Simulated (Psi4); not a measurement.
MP2, SCS-MP2 and SOS-MP2 from spin components

System: H₄F₂O₂Si₂, singlet, at a GFN2-xTB geometry. Level: MP2/def2-SVPD (Psi4). Sums are taken with unrounded values, so a last digit can differ.

Psi4 was given this input:
```
memory 2 GB

molecule mol {
0 1
  O     1.898293    0.963019   -0.173021
  Si    0.742644   -0.067209    0.216118
  F     0.605431   -0.243639    1.793665
  F     1.074741   -1.548037   -0.269527
  O    -0.604118    0.461720   -0.423231
  Si   -2.206912    0.289819   -0.697802
  H     2.798798    0.828830    0.109550
  H    -2.394361   -0.958713   -1.433322
  H    -2.504924    1.483567   -1.481278
  H    -2.874713    0.256946    0.601393
}

set basis def2-svpd
set reference rhf
set freeze_core true

energy('mp2')
print_variables()
```

It gave an SCF energy of -928.644024 Eh, a same-spin correlation energy of -0.252746 Eh and an opposite-spin one of -0.714538 Eh.

Task: Work out the MP2, SCS-MP2 (6/5 and 1/3) and SOS-MP2 (1.3 and 0) correlation and total energies.

Result: MP2: -0.714538 + (-0.252746) = -0.967284 Eh, total -929.611307 Eh, as the program printed. SCS-MP2: 1.2 × (-0.714538) + (-0.252746)/3 = -0.941694 Eh, total -929.585718 Eh. SOS-MP2: 1.3 × (-0.714538) = -0.928899 Eh, total -929.572923 Eh. Opposite spins carry 74 % of the MP2 correlation; same-spin pairs are already kept apart by exchange.
